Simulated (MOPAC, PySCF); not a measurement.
C3H7N, SMILES `N(=C/C)/C`, neutral singlet in the gas phase. 

Cartesian coordinates (Å):
SMILES: C/C=N\C
```xyz
11

C      1.2496    -0.4066    -0.4043
C      0.6003     0.8646     0.0430
N     -0.5862     1.0594     0.4269
C     -1.5149    -0.0507     0.4688
H      1.6519    -0.2814    -1.4142
H      2.1025    -0.6329     0.2432
H      0.5735    -1.2600    -0.4005
H      1.2508     1.7445     0.0351
H     -1.6545    -0.5120    -0.5155
H     -1.1882    -0.8346     1.1614
H     -2.4857     0.3107     0.8087
```
Charge 0, multiplicity 1.

All levels are single points at this geometry (PBE0-D4/def2-TZVP); Pople sets use spherical d functions. Orbital energies aren't observables, and empty levels follow the basis.

| level | HOMO (eV) | LUMO (eV) | gap (eV) | dipole (D) | vertical IE, Delta-SCF (eV) |
|---|---|---|---|---|---|
| B3LYP-D3(BJ)/def2-TZVP in PySCF | -6.68 | -0.24 | 6.44 | 2.14 | 9.17 |
| PBE0-D4/def2-TZVP in PySCF | -6.91 | 0.03 | 6.94 | 2.16 | 9.12 |
| B3LYP/3-21G in PySCF | -5.98 | 0.33 | 6.31 | 2.13 | – |
| B3LYP/6-311+G** in PySCF | -6.71 | -0.31 | 6.40 | 2.31 | – |
| B3LYP/6-31G* in PySCF | -6.36 | 0.18 | 6.54 | 2.06 | 9.00 |
| BP86/6-31G* in PySCF | -5.19 | -0.79 | 4.40 | 2.02 | – |
| SVWN5/6-31G* in PySCF | -5.10 | -0.86 | 4.24 | 2.08 | 8.95 |
| HF/3-21G in PySCF | -10.19 | 4.73 | 14.92 | 2.38 | – |
| HF/6-31G* in PySCF | -10.48 | 4.62 | 15.10 | 2.28 | – |
| HF/STO-3G in PySCF | -8.64 | 8.18 | 16.83 | 1.90 | – |
| AM1 in MOPAC | -10.27 | 1.26 | 11.53 | 2.04 | – |
| PM3 in MOPAC | -9.94 | 0.99 | 10.93 | 2.06 | – |
| PM7 in MOPAC | -9.97 | 1.09 | 11.06 | 2.73 | – |
